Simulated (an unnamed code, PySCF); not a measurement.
Ways to break one bond of NC1CCCC1:

A. NC1CCCC1 → [NH]C1CCCC1 + H atom
B. NC1CCCC1 → NC1[CH]CCC1 + H atom
C. NC1CCCC1 -> NC1C[CH]CC1 + H atom
D. NC1CCCC1 → N[C]1CCCC1 + H atom

Quantity: bond dissociation energy (enthalpy at 298 K, with B3LYP-D3(BJ) rigid-rotor harmonic-oscillator terms), kJ/mol. Each molecule is optimised on its own at B3LYP-D3(BJ)/def2-TZVP (unnamed code), one conformer each, not searched for the lowest. Frequencies are from the unnamed code or PySCF. Cores are frozen in the correlated levels unless marked. Open shells are spin-unrestricted. No spin-orbit coupling. No relativistic terms. Basis-set limits of correlation are two-point, X^-3; Hartree-Fock from the larger set. [CCSD(T)-MP2]/basis is that difference in the basis named.

```json
[
 {"": "A", "HF/cc-pVQZ (unnamed code)": "294.4", "B2PLYP-D4/def2-TZVPD (unnamed code + dftd4)": "407.5", "CCSD/6-31G* (unnamed code)": "367.4", "RI-MP2/CBS(cc-pVTZ,cc-pVQZ)+[CCSD(T)-MP2]/cc-pVTZ (unnamed code)": "(withheld)"},
 {"": "B", "HF/cc-pVQZ (unnamed code)": "300.8", "B2PLYP-D4/def2-TZVPD (unnamed code + dftd4)": "396.4", "CCSD/6-31G* (unnamed code)": "374.5", "RI-MP2/CBS(cc-pVTZ,cc-pVQZ)+[CCSD(T)-MP2]/cc-pVTZ (unnamed code)": "(withheld)"},
 {"": "C", "HF/cc-pVQZ (unnamed code)": "295.4", "B2PLYP-D4/def2-TZVPD (unnamed code + dftd4)": "390.7", "CCSD/6-31G* (unnamed code)": "367.9", "RI-MP2/CBS(cc-pVTZ,cc-pVQZ)+[CCSD(T)-MP2]/cc-pVTZ (unnamed code)": "(withheld)"},
 {"": "D", "HF/cc-pVQZ (unnamed code)": "277.1", "B2PLYP-D4/def2-TZVPD (unnamed code + dftd4)": "360.4", "CCSD/6-31G* (unnamed code)": "345.0", "RI-MP2/CBS(cc-pVTZ,cc-pVQZ)+[CCSD(T)-MP2]/cc-pVTZ (unnamed code)": "(withheld)"}
]
```

Question: Some entries are withheld; supply them.

Answer: 
- A, RI-MP2/CBS(cc-pVTZ,cc-pVQZ)+[CCSD(T)-MP2]/cc-pVTZ (unnamed code): 423.1
- B, RI-MP2/CBS(cc-pVTZ,cc-pVQZ)+[CCSD(T)-MP2]/cc-pVTZ (unnamed code): 411.4
- C, RI-MP2/CBS(cc-pVTZ,cc-pVQZ)+[CCSD(T)-MP2]/cc-pVTZ (unnamed code): 405.6
- D, RI-MP2/CBS(cc-pVTZ,cc-pVQZ)+[CCSD(T)-MP2]/cc-pVTZ (unnamed code): 380.2
